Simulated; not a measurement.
Calculated with an electronic-structure code (gas phase, PBE0-D4/def2-TZVP geometries, no zero-point term in ΔE). CCSD(T)/CBS adds triple-zeta CCSD(T) − MP2 to the extrapolated MP2 energy (def2 sets, frozen cores). DFT in def2-TZVPP. B3LYP here is the variant with VWN-RPA as its local correlation; programs differ in this. For Ga outer-core shells are correlated without core-valence functions, which leaves a few kJ/mol of doubt a bond. Scalar relativity is left out up to krypton. One conformer a species, not always the lowest.

Consider the ligand exchange at a Ga–O bond: `CC(C)(C)[O][Ga]([F])[Cl]` + `O=C/C=C\O` → `[F][Ga-]1([Cl])[O]C=CC=[O+]1` + tert-butanol.

```json
{"level": "B3LYP-D4", "ΔE (kJ/mol)": "-107.4"}
{"level": "PBE-QIDH", "ΔE (kJ/mol)": "-116.2"}
{"level": "LC-ωPBE", "ΔE (kJ/mol)": "-110.9"}
{"level": "CCSD/def2-TZVPP", "ΔE (kJ/mol)": "-117.4"}
{"level": "CCSD(T)/def2-TZVPP", "ΔE (kJ/mol)": "-111.8"}
{"level": "HF/def2-QZVPP", "ΔE (kJ/mol)": "-148.0"}
{"level": "SCS-MP2/def2-QZVPP", "ΔE (kJ/mol)": "-109.5"}
{"level": "MP2/CBS(def2)", "ΔE (kJ/mol)": "-104.4"}
```

Problem. What does CCSD(T)/CBS give? (An estimate is asked.)

Solution. The calculation gave: -109.8 kJ/mol. The listed levels differ from it by 2.4, -6.4, -1.1, -7.6, -2.0, -38.2, 0.3, 5.4 kJ/mol.

Largest T1 diagnostic among the species: 0.018.

From r2SCAN to r2SCAN0 (25 % exact exchange), in def2-TZVPP and without D4, ΔE moves by −10.7 kJ/mol. Leaving LDA and LC-ωPBE aside and taking each functional with its dispersion term where it has one, the values, not all of them listed here, spread over 34.7 kJ/mol, from BHLYP-D4 to PBE-D4. In def2-TZVPP, CCSD(T) changes the Hartree–Fock value by +36.7 kJ/mol (the triples alone add +5.6 kJ/mol) and MP2 changes it by +42.1 kJ/mol.

CCSD(T)/CBS has its own doubt, a few kJ/mol and more with outer-core shells, so smaller differences from it don't rank the levels.

Wall-clock times of runs on species here (9 to 17 atoms): PBE0-D4/def2-TZVPP single point (4 runs), 2.3 to 9.5 s each on 2 to 4 threads, plus one NVIDIA H100 GPU for 2 of the runs; PBE0-D4/def2-TZVP vibrational analysis (2 runs), 84 s to 4.3 min each on 2 threads, plus one NVIDIA H100 GPU for one of the runs. They ran on AMD EPYC 7R13 or Arm Neoverse V1 (where recorded). Some hosts and some GPUs were shared with other jobs. The program was a development build.
